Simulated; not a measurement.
The gradient vanishes at this geometry of TaH5.

```xyz
6

Ta    -0.2084     0.0000     0.0000
H      1.5190     0.0000     0.0000
H      0.4806     1.3829     0.8751
H     -1.1358     0.8203    -1.2966
H     -1.1358    -0.8203     1.2966
H      0.4806    -1.3829    -0.8751
```
Charge 0, spin multiplicity 1.

Problem. Is this stationary point a minimum or a saddle point for Hartree-Fock/def2-TZVP with def2 ECPs, restricted? Give the evidence from the Hessian.

Solution. First-order saddle, 386i cm⁻¹. Modes (cm⁻¹): 386i, 467, 670, 768, 784, 812 (the lowest ones). The lowest imaginary mode moves mainly H3, H6, H2. Stepping along it and relaxing lowers the energy by 2.81 kcal/mol: the bonds are kept, in a shape that is five-coordinate with largest angles of 128° and 128° (that point against this one: sorted bond angles differing by up to 22°), and the point group is then C4v (minimum). Spin–orbit coupling is left out, which matters for heavy atoms.
